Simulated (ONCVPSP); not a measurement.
**lithium (Li): ONCV pseudisation with LDA (Perdew-Wang 92), scalar-relativistic reference atom.**

ONCVPSP 4.0.1 input, shortened (lines: element, Z, core and valence counts, functional; n l f; lmax; l rc ep ncon nbas qcut; lloc lpopt rc5 dvloc0; l nproj debl; icmod fcfact rcfact), LDA (Perdew-Wang 92), scalar-relativistic:

```
  Li 3.00    1    1  -001012      upf
    1    0    2.00
    2    1    1.00
    2
    0    4.40    0.11    4    8    1.40
    1    4.00    0.00    4    8    2.40
    2    3.30    0.19    4    9    3.40
    4    5    2.55    2.00
    0    2    2.90
    1    2    2.60
    2    1    2.20
    3    3.00    1.05
```

In the s channel the program set the typed energies aside and used -0.123, 2.777 Ha.

Question: Estimate the cutoffs (Ha) at which the residual kinetic energy of the hardest occupied pseudo-wave falls to 1 and 0.1 mHa per electron.

Answer: 1.7 Ha and 2.5 Ha. The cutoffs count occupied waves only; projector 2 of the s channel, the hardest unoccupied one, needs 11 Ha at the loose tolerance.

Question: Does the potential have ghost states?

Answer: No bound ghost flagged but for a GHOST(-) flag that falls on a real empty level of the atom; GHOST(+) flagged for s at 69.4 eV.

Question: Tests: 2s1 2p0; 2s0.5 2p0. Which has the largest error in its energy relative to the reference configuration, and how large is it?

Answer: 2s1 2p0, with -14 meV (all-electron minus pseudo) on -1.75 eV.

The ONCVPSP run behind this took 4.4 s of wall time on one thread (processor not recorded).
